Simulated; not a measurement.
Consider the substitution at a C–C bond: `CC[BH][GeH3]` + `[O]=[W](=[O])([OH])[F]` → `C[O][W](=[O])(=[O])[F]` + `C[BH][GeH3]`.

Isolated molecules relaxed with PBE0-D4/def2-TZVP; ΔE leaves out vibrations. CCSD(T)/CBS adds triple-zeta CCSD(T) − MP2 to the extrapolated MP2 energy (def2 sets, frozen cores). Functionals use def2-TZVPP. B3LYP here is the variant with VWN-RPA as its local correlation; programs differ in this. Elements past krypton have def2 core potentials. For Ge, W outer-core shells are correlated without core-valence functions, which leaves a few kJ/mol of doubt a bond. Scalar relativity is left out up to krypton. One conformer a species, not always the lowest.

| level | ΔE (kJ/mol) | difference from CCSD(T)/CBS |
| --- | --- | --- |
| PBE-D4 | 32.6 | -3.9 |
| r2SCAN-D4 | 31.9 | -4.6 |
| PBE0-D4 | 34.7 | -1.8 |
| B3LYP-D4 | 26.9 | -9.6 |
| ωB97X-V | 32.1 | -4.4 |
| B2PLYP | 27.7 | -8.8 |
| r2SCAN | 31.5 | -5.0 |
| PBE0 | 33.1 | -3.4 |
| B3LYP | 23.9 | -12.6 |
| HF/def2-TZVPP | 21.3 | -15.2 |
| MP2/def2-TZVPP | 36.2 | -0.3 |
| CCSD/def2-TZVPP | 33.1 | -3.4 |
| CCSD(T)/def2-TZVPP | 33.0 | -3.5 |
| HF/def2-QZVPP | 20.9 | -15.6 |
| MP2/def2-QZVPP | 38.1 | 1.6 |
| CCSD/CBS(def2) | 36.5 | 0.0 |
| CCSD(T)/CBS | 36.5 | 0 |

Largest T1 diagnostic among the species: 0.023, so the coupled-cluster value is less sure than usual.

In def2-TZVPP, CCSD(T) changes the Hartree–Fock value by +11.7 kJ/mol (the triples alone add −0.0 kJ/mol) and MP2 changes it by +14.9 kJ/mol. The D4 term adds +3.0 kJ/mol with B3LYP and +1.6 kJ/mol with PBE0; it sums over pairs of atoms, weighted by their polarisabilities, and B3LYP, whose exchange is more repulsive, gets the larger term.

CCSD(T)/CBS has its own doubt, a few kJ/mol and more with outer-core shells, so smaller differences from it don't rank the levels.

Wall times of runs on species here (6 to 13 atoms): PBE-D4/def2-TZVPP single point (4 runs), 1.5 to 3.5 s each; B3LYP-D4/def2-TZVPP single point (4 runs), 2 to 6 s each; r2SCAN-D4/def2-TZVPP single point (4 runs), 2.8 to 6.5 s each; MP2/def2-QZVPP single point (4 runs), 7 to 33 s each; PBE0-D4/def2-TZVP relaxation (4 runs), 8.5 s to 1.9 min each; CCSD(T)/def2-TZVPP single point (4 runs), 95 s to 7.4 min each. They ran on 2 to 4 threads of Arm Neoverse V1 or Arm Neoverse V2 (where recorded). Some hosts were shared with other jobs. The program was a development build.
